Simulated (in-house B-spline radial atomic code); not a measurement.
Atomic self-consistent-field run: Hs⁺. Computed with a radial B-spline atomic code at the basis-set limit: Dirac-Hartree-Fock, average of the jj configuration, Fermi nucleus of rms radius 5.96664 fm.

In the input, a minus or plus after the letter marks the j = l - 1/2 or j = l + 1/2 subshell.

Command:
```bash
python run_scf.py task.json out
```
Settings (nuclear radius in fm, mass in u):
```
Z                108
configuration    1s2 2s2 2p6 3s2 3p6 3d10 4s2 4p6 4d10 4f14 5s2 5p6 5d10 5f14 6s2 6p6 6d-4 6d+1 7s2
hamiltonian      dirac
method           hf
spin_polarised   False
nucleus          fermi
rms_radius       5.96664
atomic_mass      269.13365
speed_of_light   137.035999084
```

Output (hartree, bohr):
```
 radial grid: 80 intervals, B-splines of order 8, outer radius 60 bohr

 iter        energy (Eh)    residual
    1      -42831.095235    3.50e+00
    2      -42836.695422    3.28e-01
    3      -42837.398074    1.05e-01
    4      -42837.429535    4.24e-02
    5      -42837.434100    8.28e-03
    6      -42837.434530    9.63e-04
    7      -42837.434543    9.55e-05
    8      -42837.434544    3.85e-05
    9      -42837.434544    1.06e-05
   10      -42837.434544    1.99e-06
   11      -42837.434544    4.33e-07

 total energy                    -42837.43454
 kinetic                           58752.4854
 electron-nucleus                -116408.6127
 electron-electron                 14818.6928

 first-order corrections (not in the total)
   Gaunt                            76.8196
   retardation                      -7.8643
   frequency dependence             -2.1640
   self-energy                      71.5252
   Uehling                         -23.7346
   Wichmann-Kroll                    1.4662
   recoil                            0.0442

 orbital      occ     eigenvalue          <r>       <r^2>       <1/r>       r_max    small
 1s1/2      2.000     -6412.4280    0.0105182 0.000160045     169.803    0.005813  1.88e-01
 2s1/2      2.000     -1288.3946    0.0431787  0.00228789     44.8624     0.03713  4.58e-02
 2p1/2      2.000     -1250.0947    0.0339247  0.00150226      45.151     0.02487  4.63e-02
 2p3/2      4.000      -925.2865    0.0465676  0.00264985     27.5086     0.03613  3.59e-02
 3s1/2      2.000      -345.4865     0.113816   0.0150137     15.8718      0.1063  1.61e-02
 3p1/2      2.000      -327.5456     0.105721   0.0132169     15.8452     0.09719  1.61e-02
 3p3/2      4.000      -249.0913     0.128182   0.0191672     11.1668       0.119  1.30e-02
 3d3/2      4.000      -221.6455      0.10963   0.0141254     11.0462     0.09038  1.29e-02
 3d5/2      6.000      -207.7062     0.115874   0.0156527     10.2927     0.09586  1.22e-02
 4s1/2      2.000       -98.6404     0.244623    0.067762     6.75957      0.2356  6.16e-03
 4p1/2      2.000       -90.0370     0.240688   0.0661698     6.66659      0.2303  6.07e-03
 4p3/2      4.000       -67.8016     0.281322   0.0900152     5.10843        0.27  4.96e-03
 4d3/2      4.000       -54.4594     0.273475   0.0861858     4.93172      0.2563  4.72e-03
 4d5/2      6.000       -50.7042     0.284749   0.0932057     4.66298       0.267  4.46e-03
 4f5/2      6.000       -33.1750      0.26486   0.0810415     4.43293      0.2199  4.09e-03
 4f7/2      8.000       -32.1013     0.270109   0.0841297     4.33331      0.2244  3.99e-03
 5s1/2      2.000       -25.4666     0.491452    0.270196     3.07167      0.4736  2.21e-03
 5p1/2      2.000       -21.6713       0.5022    0.283413     2.96267        0.48  2.10e-03
 5p3/2      4.000       -15.5622     0.583467     0.38212     2.37365      0.5554  1.67e-03
 5d3/2      4.000        -9.9730     0.624501    0.442338     2.16271      0.5785  1.43e-03
 5d5/2      6.000        -9.0525     0.651275    0.480771     2.05072      0.6017  1.33e-03
 5f5/2      6.000        -2.4814     0.792664    0.737527     1.64246      0.6644  9.00e-04
 5f7/2      8.000        -2.2936     0.806753    0.762338     1.60713      0.6773  8.70e-04
 6s1/2      2.000        -4.7878      1.03865      1.2055     1.33282      0.9632  6.10e-04
 6p1/2      2.000        -3.4716      1.12883     1.43325     1.21199       1.023  5.17e-04
 6p3/2      4.000        -2.1672      1.36199     2.08711    0.958551       1.216  3.55e-04
 6d3/2      4.000        -0.7324      1.86904     4.04733    0.690669       1.519  1.85e-04
 6d5/2      1.000        -0.6381      2.01547     4.71834    0.636277       1.621  1.56e-04
 7s1/2      2.000        -0.6521       2.6955     8.18022    0.474329       2.343  8.92e-05
```


For the Dirac Hamiltonian the kinetic term is c α·p + (β - 1)c².

The calculation behind this took 1.8 s of wall time on one thread (processor not recorded).
